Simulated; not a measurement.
Two structures of CH7GaO2, singlet, reached by relaxing down either side of one saddle point (PBE0-D4/def2-TZVP). Energies are electronic, without zero-point energy. Program: an electronic-structure code. Basis: def2-TZVPP and def2-QZVPP. Cores are frozen in the correlated methods. Filled d shells of the heavier atoms are correlated. The def2 sets are not built for correlating such inner shells, so the correlated values are less sure here. Extrapolation: Hartree–Fock as exp(−7.88 √X), correlation as X^−2.97. First:

```csv
atom,x (Å),y (Å),z (Å)
Ga1,-0.6064,1.2588,-0.4574
H2,0.6341,1.9870,-1.0254
O3,-1.6788,0.1553,-1.3688
O4,-1.1599,1.5187,1.2130
H5,1.9569,-0.6309,-0.1027
C6,1.2368,-1.1873,0.4987
H7,-1.4268,0.0143,-2.2830
H8,-1.9585,1.0258,1.4162
H9,0.3930,-1.4990,-0.1195
H10,0.8856,-0.5684,1.3259
H11,1.7239,-2.0744,0.9031
```

Second:

| atom | x (Å) | y (Å) | z (Å) |
| --- | --- | --- | --- |
| Ga1 | -0.6203 | 0.0033 | 0.1655 |
| H2 | 1.2206 | 1.7890 | -1.1272 |
| O3 | -1.3296 | 0.3638 | -1.4429 |
| O4 | -1.1960 | 1.1542 | 1.3991 |
| H5 | 1.7167 | 1.7906 | -0.5669 |
| C6 | 0.5947 | -1.4526 | 0.6054 |
| H7 | -1.0789 | -0.2452 | -2.1394 |
| H8 | -1.7965 | 1.8100 | 1.0372 |
| H9 | 0.0919 | -2.4153 | 0.4947 |
| H10 | 0.9384 | -1.3543 | 1.6353 |
| H11 | 1.4590 | -1.4437 | -0.0608 |

(1) Which bonds change from the first to the second?

(2) Give the saddle point's structure and its height above each. (Judge from chemistry; the value comes from the calculation.)

T1 diagnostic: at most 0.014.

Answers

(1) GaH₃O₂ ([OH][GaH][OH]) + CH₄ → CH₅GaO₂ ([CH3][Ga]([OH])[OH]) + H₂; bonds formed: Ga1–C6, H2–H5; bonds broken: Ga1–H2, H5–C6.

(2) Computed: 56.24 kcal/mol above the first and 49.18 kcal/mol above the second (CCSD(T) at an estimated basis limit (MP2 extrapolated from triple and quadruple zeta, plus CCSD(T) − MP2 in triple zeta)).
Ga1  (-0.481, 0.494, -0.120)
H2  (1.021, 1.221, -0.739)
O3  (-1.605, 0.094, -1.453)
O4  (-1.066, 1.257, 1.382)
H5  (1.161, 0.244, -0.259)
C6  (0.890, -1.048, 0.455)
H7  (-1.191, 0.067, -2.317)
H8  (-1.865, 1.769, 1.244)
H9  (0.458, -1.919, -0.042)
H10  (0.703, -1.069, 1.531)
H11  (1.976, -1.109, 0.318)
(Å)

Labels in which every atom is bracketed show which atoms are joined, not bond orders.

For scale, one of the runs: CCSD(T)/def2-TZVPP, 239 basis functions, launched by `dft run in.yaml --threads 8 --pin off --events-out ev --progress --plain --max-ram 19148MiB`. The run took 22 s on 8 CPU threads of an Intel Xeon 6975P-C (shared host), with 5.3 GiB of host memory at its peak.
